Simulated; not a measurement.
`[CH3][Zn][Br]` + CH₃SH → `C[S][Zn][Br]` + CH₄ at 298.15 K and 1 bar (ligand exchange at a Zn–C bond).

Program: an electronic-structure code. Geometries: PBE0-D4/def2-TZVP. ΔE: electronic, gas phase. CCSD(T)/CBS adds triple-zeta CCSD(T) − MP2 to the extrapolated MP2 energy (def2 sets, frozen cores). This one scheme is used for every species. For Br outer-core shells are correlated without core-valence functions, which leaves a few kJ/mol of doubt a bond. Scalar relativity is left out up to krypton. Each species was taken in one conformer, which may not be the lowest.

| species | CCSD(T)/CBS energy (Eh) | H − E (kJ/mol) | S (J/(mol·K)) |
| --- | --- | --- | --- |
| `[CH3][Zn][Br]` | -4391.61974 | 111.4 | 302.8 |
| CH₃SH | -438.22835 | 133.0 | 253.2 |
| `C[S][Zn][Br]` | -4789.42259 | 124.6 | 361.0 |
| CH₄ | -40.46206 | 127.4 | 186.2 |

H − E and S are ideal-gas, rigid-rotor, harmonic terms from PBE0-D4/def2-TZVP, for one conformer and one mirror image of each species. 1 Eh = 2625.50 kJ/mol, R = 8.31446 J/(mol·K).

Task: By hand: ΔE, ΔH, ΔS and ΔG.

Result: ΔE = (-4789.42259) + (-40.46206) − (-4391.61974) − (-438.22835) = -0.03656 Eh = -96.0 kJ/mol. Δ(H − E) = 124.6 + 127.4 − 111.4 − 133.0 = 7.6, so ΔH = -88.4 kJ/mol. ΔS = 361.0 + 186.2 − 302.8 − 253.2 = -8.8 J/(mol·K). ΔG = -88.4 − 298.15 × (-8.8)/1000 = -85.8 kJ/mol.

Task: By hand: the equilibrium constant, and the temperature at which ΔG would vanish if ΔH and ΔS stayed fixed.

Result: log₁₀ K = −ΔG/(RT ln 10) = 15.0. ΔG = 0 at ΔH/ΔS = 10045 K, far beyond where these terms or the molecules hold.

The number of gas molecules stays the same, so ΔS is small and ΔH decides. A doubt of 5 kJ/mol in ΔE shifts log₁₀ K by 0.9 here. Other conformers and mirror images would add mixing entropy, several J/(mol·K) or more a flexible species. These are equilibria of isolated gas molecules and say nothing of rates. Largest T1 diagnostic: 0.012 (customary marks: 0.02 for closed shells, 0.045 for open ones).

Wall-clock times of runs on species here (5 to 7 atoms): PBE0-D4/def2-TZVP relaxation (4 runs), 0.85 to 27 s each; PBE0-D4/def2-TZVP vibrational analysis (4 runs), 1.7 to 73 s each. They ran on 2 to 4 threads of various Arm Neoverse and Intel Xeon processors (where recorded). Some hosts were shared, and the program was a development build.
